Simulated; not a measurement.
Reactions of `C#CC[CH2][GeH3]`.

Program: an electronic-structure code. Geometries: PBE0-D4/def2-TZVP. ΔE: electronic, gas phase. CBS: MP2 limit from def2 TZ/QZ plus the TZ coupled-cluster correction, frozen cores. This one scheme is used for every species, atoms too. Functionals use def2-TZVPP. B3LYP here is the variant with VWN-RPA as its local correlation; programs differ in this. Open shells (•) are unrestricted, without spin–orbit coupling. Spin–orbit coupling would lower the free atoms: a little for C; clearly for Ge. For Br, Ge outer-core shells are correlated without core-valence functions, so the limit isn't a true one: a few kJ/mol of doubt a bond, and 10 to 20 or more in all where bonds break to atoms. Scalar relativity is left out up to krypton. Each species was taken in one conformer, which may not be the lowest.

| reaction | CCSD(T)/CBS(def2) (kJ/mol) |
| --- | --- |
| `C#CC[CH2][GeH3]` + `BO` → `BO[CH2][GeH3]` + `C#CC` | 57 |
| `C#CC[CH2][GeH3]` + HCl → `C#CCCCl` + GeH₄ | 42 |
| `C#CC[CH2][GeH3]` + `FBr` → `[GeH3][Br]` + `C#CCCF` | -256 |
| `C#CC[CH2][GeH3]` → `C=[CH][GeH]1[CH2][CH2]1` | -19 |
| `C#CC[CH2][GeH3]` + `Sc1ccccc1` → `[GeH3][c]1ccccc1` + `C#CCCS` | ? |
| `C#CC[CH2][GeH3]` → 4 C• + Ge• + 8 H• | 4925 |
| `C#CC[CH2][GeH3]` + `[CH3][Al]([F])[F]` → `[CH3][Al]([F])[GeH3]` + `C#CCCF` | 231 |
| `C#CC[CH2][GeH3]` → `C=[C]1[CH2][GeH]1[CH3]` | ? |
| `C#CC[CH2][GeH3]` + `[NH2][GeH3]` → `[GeH3][NH][GeH3]` + `C#CCC` | ? |
| `C#CC[CH2][GeH3]` + `C[SiH2]SS` → `C#CSS[SiH2]C` + `C[CH2][GeH3]` | 15 |

Question: Fill in the missing values. (Estimate.)

Answer: the program gave: `C#CC[CH2][GeH3]` + `Sc1ccccc1` → `[GeH3][c]1ccccc1` + `C#CCCS`: +0.3 kJ/mol; `C#CC[CH2][GeH3]` → `C=[C]1[CH2][GeH]1[CH3]`: -6.5 kJ/mol; `C#CC[CH2][GeH3]` + `[NH2][GeH3]` → `[GeH3][NH][GeH3]` + `C#CCC`: -25.9 kJ/mol.

Largest T1 diagnostic: 0.014, for `BO`.

Wall-clock times of runs on species here (2 to 15 atoms): PBE0-D4/def2-TZVPP single point (23 runs), 0.2 to 8 s each on 2 to 4 threads, plus one NVIDIA H100 GPU for 6 of the runs; PBE0-D4/def2-TZVP vibrational analysis (17 runs), 1.5 s to 3.6 min each on 2 to 4 threads, plus one NVIDIA H100 GPU for 2 of the runs. They ran on various AMD EPYC and Arm Neoverse processors (where recorded). Some hosts and some GPUs were shared with other jobs. The program was a development build.
